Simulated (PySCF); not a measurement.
Record of a relaxation.

Compound: C2H7N3Si.
Atom-mapped SMILES: `[CH3:1][NH:2][Si@H:3]([NH2:4])[C:5]#[N:6]` (hydrogens: H7, H8, H9 on C1; H10 on N2; H11 on Si3; H12, H13 on N4)

Method: PBE0-D3(BJ)/def2-SVP geometry optimisation, gas phase in PySCF 2.14.0; density fitting, grid level 1; the optimiser is geomeTRIC in internal coordinates, started from a GFN2-xTB structure. 7 of its 16 geometries are shown. The frame can shift and turn from step to step; on so coarse a grid that alone can change the energy by a few meV, and forces under 0.02 eV/Å are noise.

Step 0: E = -14518.2531 eV, largest atomic force 1.961 eV/Å
```
atom  x, y, z in Å  |  force x, y, z in eV/Å
C1     -1.894   -0.781    0.144    0.337   0.219   0.285
N2     -0.796   -0.030    0.699   -0.040  -0.053  -0.104
Si3     0.529    0.577   -0.200    0.227  -0.327   0.629
N4      1.769   -0.565   -0.572   -0.232   0.174   0.134
C5      1.410    1.755    0.950   -0.926  -1.089  -1.316
N6      1.976    2.489    1.622    0.953   1.228   1.196
H7     -1.722   -1.862    0.179   -0.065  -0.365  -0.076
H8     -2.035   -0.491   -0.895   -0.213   0.066  -0.453
H9     -2.814   -0.563    0.692   -0.382   0.014   0.028
H10    -0.663   -0.228    1.679    0.236   0.032   0.268
H11    -0.048    1.315   -1.329   -0.112   0.227  -0.390
H12     1.567   -1.366   -1.149   -0.118  -0.274  -0.189
H13     2.712   -0.249   -0.733    0.336   0.147  -0.012
```

Step 2: E = -14518.3168 eV, largest atomic force 0.211 eV/Å
```
atom  x, y, z in Å  |  force x, y, z in eV/Å
C1     -1.923   -0.759    0.152   -0.039   0.091  -0.004
N2     -0.773   -0.095    0.721    0.045  -0.108  -0.011
Si3     0.545    0.538   -0.175   -0.039   0.033  -0.026
N4      1.809   -0.570   -0.559    0.031  -0.007  -0.002
C5      1.407    1.783    0.919    0.116   0.166   0.059
N6      1.962    2.561    1.579   -0.105  -0.133  -0.091
H7     -1.819   -1.860    0.091   -0.003   0.031   0.006
H8     -2.098   -0.390   -0.873    0.013  -0.013   0.043
H9     -2.840   -0.542    0.726    0.025  -0.006  -0.012
H10    -0.598   -0.326    1.695   -0.012  -0.032  -0.039
H11    -0.047    1.268   -1.336   -0.002  -0.037   0.033
H12     1.617   -1.381   -1.138    0.004   0.032   0.021
H13     2.751   -0.225   -0.718   -0.035  -0.017   0.023
```

Step 5: E = -14518.3843 eV, largest atomic force 0.874 eV/Å
```
atom  x, y, z in Å  |  force x, y, z in eV/Å
C1     -2.030   -0.472    0.319   -0.677   0.172  -0.020
N2     -0.618   -0.629    0.444    0.798  -0.303   0.187
Si3     0.599    0.303   -0.303   -0.200   0.455  -0.239
N4      2.056   -0.572   -0.446   -0.086  -0.192  -0.013
C5      1.161    1.823    0.652    0.047   0.183   0.426
N6      1.451    2.734    1.314   -0.059  -0.208  -0.257
H7     -2.516   -1.280   -0.262    0.048   0.010   0.057
H8     -2.262    0.477   -0.190   -0.009  -0.060  -0.051
H9     -2.535   -0.415    1.301    0.052  -0.020  -0.043
H10    -0.306   -1.328    1.110   -0.104   0.037   0.000
H11    -0.055    0.896   -1.509    0.065  -0.041  -0.024
H12     2.094   -1.427   -0.987    0.111  -0.006  -0.012
H13     2.953   -0.110   -0.358    0.015  -0.028  -0.011
```

Step 8: E = -14518.4172 eV, largest atomic force 0.218 eV/Å
```
atom  x, y, z in Å  |  force x, y, z in eV/Å
C1     -2.038   -0.504    0.309    0.162  -0.026   0.035
N2     -0.602   -0.599    0.464   -0.199  -0.008  -0.088
Si3     0.588    0.352   -0.307    0.072  -0.045   0.089
N4      2.027   -0.562   -0.480    0.018   0.037  -0.015
C5      1.183    1.820    0.709   -0.038  -0.072  -0.042
N6      1.509    2.721    1.364    0.029   0.065   0.029
H7     -2.472   -1.412   -0.146   -0.012  -0.014   0.014
H8     -2.292    0.342   -0.347   -0.003   0.001  -0.022
H9     -2.548   -0.332    1.271   -0.017   0.040   0.007
H10    -0.296   -1.247    1.181    0.032  -0.007   0.006
H11    -0.066    0.954   -1.503   -0.009   0.018  -0.004
H12     2.060   -1.409   -1.034   -0.021   0.002  -0.007
H13     2.937   -0.124   -0.395   -0.014   0.008  -0.001
```

Step 10: E = -14518.4323 eV, largest atomic force 0.240 eV/Å
```
atom  x, y, z in Å  |  force x, y, z in eV/Å
C1     -2.032   -0.502    0.350    0.232  -0.058  -0.016
N2     -0.594   -0.677    0.396   -0.213   0.001   0.041
Si3     0.577    0.343   -0.317    0.080  -0.088   0.043
N4      2.035   -0.526   -0.544    0.030   0.006  -0.025
C5      1.154    1.771    0.762   -0.028   0.038  -0.093
N6      1.482    2.681    1.403    0.009   0.006   0.063
H7     -2.547   -1.458    0.156   -0.014  -0.001   0.004
H8     -2.292    0.179   -0.473   -0.033   0.020  -0.002
H9     -2.445   -0.076    1.281   -0.023   0.030  -0.004
H10    -0.275   -1.307    1.124    0.027  -0.010  -0.008
H11    -0.103    0.983   -1.478    0.013   0.037  -0.010
H12     2.093   -1.332   -1.155   -0.040   0.003   0.002
H13     2.936   -0.078   -0.419   -0.040   0.017   0.004
```

Step 12: E = -14518.4348 eV, largest atomic force 0.046 eV/Å
```
atom  x, y, z in Å  |  force x, y, z in eV/Å
C1     -2.024   -0.508    0.351   -0.033   0.016  -0.007
N2     -0.592   -0.679    0.403    0.042   0.002   0.019
Si3     0.580    0.341   -0.312   -0.032   0.011  -0.001
N4      2.035   -0.524   -0.556   -0.003  -0.005   0.010
C5      1.151    1.773    0.765    0.011   0.021  -0.021
N6      1.475    2.674    1.421   -0.008  -0.021   0.015
H7     -2.542   -1.469    0.192    0.005   0.000   0.002
H8     -2.291    0.145   -0.494    0.004  -0.006  -0.002
H9     -2.444   -0.044    1.262    0.005  -0.001   0.000
H10    -0.269   -1.301    1.137   -0.001  -0.010  -0.010
H11    -0.101    0.993   -1.468    0.002  -0.004   0.001
H12     2.080   -1.327   -1.172    0.003  -0.001   0.000
H13     2.934   -0.071   -0.443    0.006  -0.001  -0.007
```

Step 15: E = -14518.4355 eV, largest atomic force under 0.02 eV/Å
```
atom  x, y, z in Å  |  force x, y, z in eV/Å
C1     -2.019   -0.507    0.358   -0.006   0.001   0.000
N2     -0.587   -0.679    0.401    0.003   0.001  -0.004
Si3     0.577    0.345   -0.319    0.002   0.000  -0.002
N4      2.033   -0.519   -0.566   -0.001   0.002   0.003
C5      1.146    1.773    0.766    0.003  -0.002   0.004
N6      1.462    2.654    1.453    0.001  -0.001  -0.001
H7     -2.539   -1.471    0.223    0.000   0.000   0.000
H8     -2.292    0.128   -0.500    0.000   0.000   0.001
H9     -2.432   -0.025    1.263    0.001  -0.002   0.001
H10    -0.259   -1.308    1.126   -0.001  -0.001   0.001
H11    -0.107    0.997   -1.473   -0.002  -0.001   0.002
H12     2.073   -1.324   -1.179    0.001   0.000  -0.001
H13     2.933   -0.063   -0.467    0.000   0.001  -0.003
```

Task: Summarise the path.

Result: The energy falls by 0.1824 eV from step 0 to step 15; nine tenths of that is first reached at step 9. It falls at every step. The largest force goes from 1.961 to under 0.02 eV/Å. Among the bonds Si3–H11 changes most, from 1.466 to 1.491 Å; the atoms move by 0.654 Å rms after alignment.

Task: Follow the three bonds and two angles with the largest change from start to end.

Result: 
```
step  E above end (eV)  largest force (eV/Å)  Si3–H11 (Å)  C5≡N6 (Å)  Si3–N4 (Å)  N2–Si3–C5 (°)  N2–Si3–N4 (°)
   0            0.1824                 1.961        1.466      1.145       1.726          105.4          115.7
   1            0.1282                 0.264        1.492      1.159       1.725          106.6          116.3
   2            0.1187                 0.211        1.494      1.161       1.724          107.2          116.3
   3            0.0949                 0.526        1.496      1.163       1.719          109.0          116.0
   4            0.0688                 0.835        1.496      1.163       1.713          111.7          114.7
   5            0.0512                 0.874        1.495      1.163       1.705          115.6          111.5
   6            0.0292                 0.279        1.493      1.161       1.711          113.6          111.2
   7            0.0232                 0.134        1.491      1.160       1.712          114.0          109.9
   8            0.0183                 0.218        1.490      1.160       1.713          114.2          109.5
   9            0.0085                 0.319        1.489      1.160       1.714          114.8          109.2
  10            0.0032                 0.240        1.490      1.160       1.713          115.1          109.6
  11            0.0013                 0.077        1.491      1.160       1.711          115.2          109.8
  12            0.0006                 0.046        1.491      1.160       1.711          115.0          110.0
  13            0.0004                 0.060        1.491      1.160       1.710          114.9          109.9
  14            0.0001                 0.042        1.491      1.160       1.711          114.7          109.8
  15            0.0000            under 0.02        1.491      1.160       1.711          114.7          109.7
```

What follows is the cost of the whole optimisation. On an Intel Xeon Platinum 8488C with one thread, no GPU, shared host with 96 logical CPUs at a one-minute load of 37, this took 82 s of wall time and 0.51 GiB of memory at its peak.
